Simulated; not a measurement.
All-electron atom: Og in [Rn] 5f14 6d10 7s2 7p5.5 6f0.5 (fractional occupations, a model configuration). Calculated with a radial shooting solver on a logarithmic mesh with Libxc functionals: Dirac Kohn-Sham, PBEsol, spin-unpolarised, spherical densities, point nucleus; open shells are shared between the two j in proportion to 2j + 1.

Unscreened Slater integrals over Kohn-Sham orbitals (hartree). Large and small components are both included.

F0(6f7/2,6f7/2): 0.033458
F2(6f7/2,6f7/2): 0.020873
F4(6f7/2,6f7/2): 0.014716
F6(6f7/2,6f7/2): 0.011207
F0(6f7/2,6f5/2): 0.033458
F2(6f7/2,6f5/2): 0.020872
F4(6f7/2,6f5/2): 0.014716
G2(6f7/2,6f5/2): 0.020872
G4(6f7/2,6f5/2): 0.014716
G6(6f7/2,6f5/2): 0.011207
F0(6f7/2,7p3/2): 0.039451
F2(6f7/2,7p3/2): 0.00074577
G2(6f7/2,7p3/2): 7.1130e-06
G4(6f7/2,7p3/2): 4.4866e-06
F0(6f7/2,7p1/2): 0.039451
G4(6f7/2,7p1/2): 1.4199e-06
F0(6f5/2,6f5/2): 0.033458
F2(6f5/2,6f5/2): 0.020872
F4(6f5/2,6f5/2): 0.014716
F0(6f5/2,7p3/2): 0.039452
F2(6f5/2,7p3/2): 0.00074597
G2(6f5/2,7p3/2): 7.2588e-06
G4(6f5/2,7p3/2): 4.5765e-06
F0(6f5/2,7p1/2): 0.039452
G2(6f5/2,7p1/2): 2.3459e-06
F0(7p3/2,7p3/2): 0.31623
F2(7p3/2,7p3/2): 0.17205
F0(7p3/2,7p1/2): 0.35879
G2(7p3/2,7p1/2): 0.14940
F0(7p1/2,7p1/2): 0.43695

Run time: the run behind this took 0.72 s (wall time) on one thread (processor not recorded).
